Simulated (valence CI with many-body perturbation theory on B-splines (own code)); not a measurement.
The numbers below are computed, except where a source is named.
## Run record, Fl10+

The program does CI of the valence electrons with many-body perturbation theory for a frozen closed Dirac-Fock core.

Command, and the settings that its task file holds:

```sh
python run_cv.py task.json out
```

```
atom Fl  Z=114  mass_number=290  rms_radius_fm=6.1036
core [Rn] 5f14
valence 6d5
avg = 1
basis = S
breit = 1
cap = 10000
capref = 1200
cscale = 1
de = 0.0
dress = 0
eps = 2e-08
extrap = 1
h = 0.27
hh = 1
l2 = 3
lcore = 6
maxit = 60
n2 = 5
natural = 1
nlev = 21
nno = [3, 3, 3, 3, 1]
nroot = 26
nsp = [3, 3, 2, 2, 0]
pt2 = 1
qed = 1
rpa = 1
s1 = 1
s2 = 1
s3 = 1
screen = 1
tol = 2e-05
whole = 1
```

(1) What became of the run, and why?

Answers

(1) It gave no result: the electrons of core and valence do not add up to the charge. The program said: "core and valence hold 105 electrons, the ion has 104".
